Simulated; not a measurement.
Reaction (formal exchange of groups at the Sn–C bond): `C[O][Sn]([F])([F])[c]1ccccc1` + CH₃NH₂ → `C[O][Sn]([NH2])([F])[F]` + `Cc1ccccc1`

Program: an electronic-structure code. Geometries: PBE0-D4/def2-TZVP. ΔE: electronic, gas phase. CCSD(T)/CBS adds triple-zeta CCSD(T) − MP2 to the extrapolated MP2 energy (def2 sets, frozen cores). Elements past krypton have def2 core potentials. For Sn outer-core shells are correlated without core-valence functions, which leaves a few kJ/mol of doubt a bond. One conformer a species, not always the lowest.

| level | ΔE (kJ/mol) |
| --- | --- |
| MP2/def2-SVP | -52.3 |
| CCSD(T)/def2-TZVPP | -52.6 |

Task: What does CCSD(T)/CBS give? (An estimate is asked.)

Result: The calculation gave: -55.1 kJ/mol. The listed levels differ from it by 2.8, 2.5 kJ/mol.

Largest T1 diagnostic among the species: 0.014.

From BLYP to BHLYP (50 % exact exchange), in def2-TZVPP and without D4, ΔE moves by −4.0 kJ/mol. In def2-TZVPP, CCSD(T) changes the Hartree–Fock value by +6.0 kJ/mol (the triples alone add +0.9 kJ/mol) and MP2 changes it by +4.3 kJ/mol. The D4 term adds +3.6 kJ/mol with B3LYP and +2.4 kJ/mol with PBE0; it sums over pairs of atoms, weighted by their polarisabilities, and B3LYP, whose exchange is more repulsive, gets the larger term.

B3LYP here is the variant with VWN-RPA as its local correlation; programs differ in this.

CCSD(T)/CBS has its own doubt, a few kJ/mol and more with outer-core shells, so smaller differences from it don't rank the levels.

Wall-clock times of runs on species here (7 to 19 atoms): PBE0-D4/def2-TZVPP single point (4 runs), 1.1 to 7.5 s each on 2 to 4 threads, plus one NVIDIA H100 GPU for 2 of the runs; PBE0-D4/def2-TZVP vibrational analysis (3 runs), 25 s to 3.3 min each on 2 threads, plus one NVIDIA H100 GPU for 2 of the runs. The processor was AMD EPYC 7R13 (where recorded). Some hosts and some GPUs were shared, so the times are rough. The program was a development build.
